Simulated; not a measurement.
Species: Si₂H₃, charge 0, doublet. Si2H3 (SMILES [SiH]=[SiH2], doublet).
B3LYP-D3(BJ)/def2-TZVP minimum from the program:
```xyz
5

Si    -1.2264     0.1449    -0.1145
Si     1.0462    -0.0389     0.0964
H     -1.3325    -1.3477     0.1685
H      1.8899    -1.2636     0.0402
H      1.9663     1.1277     0.0447
```
Charge 0, spin multiplicity 2.

Quantity: atomisation energy (electronic, to ground-state atoms), in kJ/mol. Open shells are spin-unrestricted; no spin-orbit coupling. CBS(X,Y): correlation extrapolated as X^-3, Hartree-Fock from the larger set. A bracket is a step between two methods taken in the basis named. Functionals run without relativity, which enters their misses. '+ core + X2C': CCSD(T) terms for core correlation (cc-pwCVTZ, 1s frozen past Ne) and scalar relativity (cc-pVTZ-DK). For partners of very few electrons the exact lower level stands in for a higher one. The UHF reference of H3Si2 ([SiH]=[SiH2], doublet) is spin-contaminated (<S^2> up to 0.19 over the pure value in the sets run).

CCSD(T)/CBS(cc-pV(T+d)Z,cc-pV(Q+d)Z) + [CCSDT(Q) - CCSD(T)]/cc-pV(T+d)Z + core + X2C gives 1202.1 kJ/mol.

**Question.** What does PBE/def2-TZVPD give here, and how do the other levels compare?

**Answer.** PBE gives 1195.3 kJ/mol, 6.8 kJ/mol below it. Differences of the others: r2SCAN/def2-TZVPD 9.6; B3LYP/def2-TZVPD -5.9; PBE0/def2-TZVPD -16.0; CCSD(T)/CBS(cc-pV(T+d)Z,cc-pV(Q+d)Z) + core + X2C -2.6 kJ/mol. Nearer than PBE: B3LYP/def2-TZVPD, CCSD(T)/CBS(cc-pV(T+d)Z,cc-pV(Q+d)Z) + core + X2C.
